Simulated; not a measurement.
La+, configuration [Kr] 4d10 5s2 5p5 5d2 6s1 (not the ground configuration).

Method: scalar-relativistic Kohn-Sham, AM05, spin-polarised, spherical densities, finite nucleus; open shells are filled with parallel spins first (spin-orbit coupling, left out, can overturn this in heavy ions); Fermi nuclear charge, rms radius 4.855 fm; computed with a radial shooting solver on a logarithmic mesh with Libxc functionals.

Energy parts (Ry):
total: -16971.7417
kinetic: 17947.0828
electron-nucleus: -41050.0445
Hartree: 6524.6147
exchange-correlation: -393.3946

Orbitals (lengths in bohr, moments of r in powers of bohr; r(90%) holds 90 % of the orbital's charge):
orbital  occ.  eigenvalue (Ry)  r(90%)
1s up       1        -2845.828  0.0452
1s down     1        -2845.823  0.0452
2s up       1        -453.6499   0.166
2s down     1        -453.6415   0.166
2p up       3        -406.8173   0.153
2p down     3        -406.8086   0.153
3s up       1        -97.49584   0.419
3s down     1        -97.48785   0.419
3p up       3        -82.53911   0.425
3p down     3        -82.53041   0.425
3d up       5        -61.01131   0.407
3d down     5        -61.00171   0.407
4s up       1        -20.16690   0.940
4s down     1        -20.14969   0.940
4p up       3        -15.29826    1.01
4p down     3        -15.28083    1.01
4d up       5         -8.25136    1.15
4d down     5         -8.22961    1.15
5s up       1         -3.46801    2.22
5s down     1         -3.35459    2.20
5p up       3         -2.23811    2.59
5p down     2         -2.10580    2.57
5d up       2         -0.74736    4.00
5d down     0         -0.59577    4.18
6s up       1         -0.68380    5.49
6p up       0         -0.43677    6.79

The highest occupied level is 6s up at -9.304 eV. The spin density at the nucleus is 20.29 e/bohr^3 (1s -0.26, 2s -0.10, 3s -0.06, 4s 0.40, 5s -3.80, 6s 24.11). Summed over all electrons, <r^2> = 68.32 bohr^2, which gives a Langevin (diamagnetic) susceptibility term of -54.1 x 10^-6 cm^3/mol.

The calculation behind this needed 0.24 s of wall time on one thread (processor not recorded).
